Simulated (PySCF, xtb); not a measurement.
# Relative energy of two isomers of C2H2BGa

Structure I is `[Ga][C]1=CB1`, a singlet and structure II is `BC#[C][Ga]`, a singlet. Both are isolated molecules in the gas phase, relaxed with B3LYP-D3(BJ)/def2-SVP.

Quicker runs give these differences E(II) − E(I): GFN2-xTB −15.35 kcal/mol; HF/STO-3G +0.65 kcal/mol (at GFN2-xTB geometries); r2SCAN-D4/def2-SVP +4.72 kcal/mol (at GFN2-xTB geometries).

Estimate E(II) − E(I) at the level CCSD(T)/def2-SVP + ΔMP2/def2-TZVPP.

CCSD(T)/def2-SVP + ΔMP2/def2-TZVPP gives E(II) − E(I) = −1.45 kcal/mol, favouring structure II, but this leans on the basis-set step: CCSD(T) alone gives +1.46 kcal/mol.

The same difference at several levels:

```csv
level,geometry,E(II) − E(I) (kcal/mol),departure from the last row (kcal/mol),"job, with rough time for the two"
GFN2-xTB,GFN2-xTB,−15.35,−13.90,optimisation
HF/STO-3G,GFN2-xTB,+0.65,+2.10,"single point, 2.1 s"
r2SCAN-D4/def2-SVP,GFN2-xTB,+4.72,+6.17,"single point, 16 s"
B3LYP-D3(BJ)/def2-SVP,B3LYP-D3(BJ)/def2-SVP,+1.91,+3.37,"optimisation, 84 s"
HF/def2-SVP,B3LYP-D3(BJ)/def2-SVP,+0.42,+1.88,part of the CCSD(T) run
MP2/def2-SVP,B3LYP-D3(BJ)/def2-SVP,+2.80,+4.25,part of the CCSD(T) run
CCSD(T)/def2-SVP,B3LYP-D3(BJ)/def2-SVP,+1.46,+2.92,single point
CCSD(T)/def2-SVP + ΔMP2/def2-TZVPP,B3LYP-D3(BJ)/def2-SVP,−1.45,,"single point, 42 s"
```

As drawn, II has 1 C≡C, 1 B–H in place of 1 C=C, 1 C–B, 1 C–H. Structure I has a 3-membered ring, II no ring.

HF/STO-3G, r2SCAN-D4/def2-SVP, B3LYP-D3(BJ)/def2-SVP, MP2/def2-SVP, CCSD(T)/def2-SVP put the two in the other order. HF/def2-SVP finds them nearly level. The largest departure from CCSD(T)/def2-SVP + ΔMP2/def2-TZVPP is that of GFN2-xTB, 13.90 kcal/mol. The last row adds to CCSD(T) the change of the MP2 difference between the two basis sets, here −2.92 kcal/mol.

With thermal terms from frequencies at re-optimised GFN2-xTB minima (ideal gas, soft modes damped towards free rotors, one conformer each, 298.15 K, 1 atm): on the last row, ΔE + ΔZPE = −3.01, ΔH = −2.47, ΔG = −2.80 kcal/mol.

The correlated steps freeze 12 core orbitals; the filled d shell of Ga is correlated, in a basis made for valence electrons. Run with PySCF 2.14.0, xtb 6.7.1; the last row on 2 threads of Intel(R) Xeon(R) Platinum 8259CL CPU @ 2.50GHz (Skylake/Cascade Lake) on a shared host.
